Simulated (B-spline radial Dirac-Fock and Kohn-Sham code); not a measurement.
## Elastic electron scattering at 30 keV, Rn to Fm

These are calculated numbers from a radial finite-basis atomic code; the model is relativistic (Dirac) partial waves in the static field of the Dirac-Fock atom with Furness-McCarthy exchange, without polarisation or absorption potentials. σ_tr1 and σ_tr2 weight the cross section with 1 − P₁ and 1 − P₂ of cos θ; "backward" is the share scattered beyond 90°.

```
  Z  element  σ (a₀²)  σ_tr1 (a₀²)  σ_tr2 (a₀²)  backward (%)  dσ/dΩ at 90° (a₀²/sr)
 86       Rn     1.92       0.0368       0.0691          0.46                0.00176
 87       Fr     2.12       0.0374       0.0700          0.43                0.00177
 88       Ra     2.29       0.0381       0.0710          0.41                0.00179
 89       Ac     2.38       0.0387       0.0720          0.40                0.00180
 90       Th     2.44       0.0394       0.0729          0.40                0.00181
 91       Pa     2.37       0.0400       0.0738          0.42                0.00182
 92        U     2.36       0.0407       0.0747          0.43                0.00183
 93       Np     2.35       0.0413       0.0756          0.44                0.00184
 94       Pu     2.26       0.0419       0.0764          0.47                0.00185
 95       Am     2.24       0.0426       0.0773          0.48                0.00185
 96       Cm     2.29       0.0432       0.0782          0.48                0.00185
 97       Bk     2.20       0.0438       0.0790          0.51                0.00185
 98       Cf     2.18       0.0444       0.0798          0.53                0.00185
 99       Es     2.15       0.0450       0.0806          0.54                0.00185
100       Fm     2.13       0.0456       0.0815          0.56                0.00185
```
